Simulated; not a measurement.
Values are calculated unless marked as measured or tabulated.
Neutral meitnerium, 109 electrons, occupied as [Rn] 5f14 6d7 7s2 (a chosen configuration; the ground configuration is not known). Code: a radial shooting solver on a logarithmic mesh with Libxc functionals. Model: scalar-relativistic Kohn-Sham, Wu-Cohen GGA, spin-polarised, spherical densities, finite nucleus; open shells are filled with parallel spins first (spin-orbit coupling, left out, can overturn this in heavy ions); Fermi nuclear charge, rms radius 6.02 fm (estimated from 0.836 A^(1/3) + 0.57 fm).

Normalised radial functions P(r) = r R(r), r in bohr:

r,5f up,7s down
0.000542,0.0000,0.0317
0.0007405,0.0000,0.0374
0.001012,0.0000,0.0435
0.001382,0.0000,0.0497
0.001888,0.0000,0.0553
0.002579,0.0000,0.0593
0.003524,0.0000,0.0600
0.004853,0.0000,0.0550
0.00663,0.0001,0.0419
0.009057,0.0003,0.0183
0.01237,0.0010,-0.0155
0.0169,0.0030,-0.0538
0.02309,0.0085,-0.0821
0.03155,0.0230,-0.0779
0.04345,0.0596,-0.0216
0.05936,0.1378,0.0679
0.08109,0.2823,0.1190
0.1108,0.4909,0.0480
0.1513,0.6801,-0.1098
0.2068,0.6580,-0.1468
0.2825,0.2403,0.0556
0.389,-0.5143,0.2243
0.5314,-1.1310,0.0181
0.726,-1.2314,-0.3045
0.9918,-0.8876,-0.2348
1.355,-0.4523,0.2190
1.851,-0.1628,0.6164
2.529,-0.0397,0.6833
3.483,-0.0056,0.4785
4.758,-0.0004,0.2266
6.5,0.0000,0.0718
8.88,0.0000,0.0132

5f up: eigenvalue -50.024 eV, 1 radial node at r = 0.315 bohr, <r> = 0.777 bohr, 90 % of the charge inside 1.18 bohr. 7s down: eigenvalue -7.472 eV, 6 radial nodes at r = 0.0108, 0.0471, 0.122, 0.264, 0.540, 1.18 bohr, <r> = 2.73 bohr, 90 % of the charge inside 4.03 bohr.

Cost: the run behind this took 0.42 s on one thread (processor not recorded).
